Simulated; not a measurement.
Input:

Input:
```yaml
crystal:
  periodic: [false, false, false]
  atoms:
    - {symbol: Zr, position_ang: [0.02771711, -0.22005480, 0.34240036]}
    - {symbol: O, position_ang: [-0.05811868, -1.65909430, -0.67111565]}
    - {symbol: O, position_ang: [0.70364923, 1.37833465, -0.58152725]}
    - {symbol: O, position_ang: [-0.78411610, 1.38103364, -0.45935892]}
basis:
  gaussian:
    orbitals: def2-SVPD
magnetization: {spin_polarized: false}
correlation: {method: ccsd_t, electrons: outside_noble_gas}
output: {forces: true}
```

Problem. Which total energy does the run end on?

Solution. -271.62331 Eh (CCSD(T)/def2-SVPD). The basis has 103 functions. The run takes around 30 core-seconds (rough).
